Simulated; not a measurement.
Input (wB97X/def2-TZVPD):

Input:
```yaml
crystal:
  periodic: [false, false, false]
  atoms:
    - {symbol: Sr, position_ang: [-0.08053828, -0.54825205, -0.21537451]}
    - {symbol: Cl, position_ang: [1.80220743, 1.00554733, -1.39944353]}
    - {symbol: Cl, position_ang: [-1.62218068, 0.21995724, 1.88086892]}
basis:
  gaussian:
    orbitals: def2-TZVPD
hamiltonian:
  xc: {name: wB97X}
total_charge: -1
magnetization: {spin_polarized: true, initial_magnetization: 1}
```

End of the output:

```
integrals: 0.08 GiB planned
891 factors; their error is unknown
integrals: 0.11 GiB planned
221 factors; integrals over basis functions are off by at most 3.9e-5 eV
mean field: 0.86 GiB planned
mean field evaluation 1: about -25887.0912 eV, gradient 5.4e0 eV
mean field evaluation 2: about -25887.5656 eV, gradient 2.8e0 eV
mean field evaluation 4: about -25887.7231 eV, gradient 7.0e-1 eV
mean field evaluation 8: about -25887.7552 eV, gradient 6.5e-2 eV
mean field evaluation 16: about -25887.7907 eV, gradient 4.1e-4 eV
mean field -25887.79074876 eV, -951.3587626421 hartree, gradient 4.7e-5 eV, S^2 0.750592; 1 other end points of the search recorded, 0 dependent functions left out
reference -25887.79074201 eV, -951.3587623942 hartree; 23, 22 occupied and 102, 103 virtual orbitals, 891 factors
Total energy: -25887.79074201 eV, -951.3587623942 hartree
```
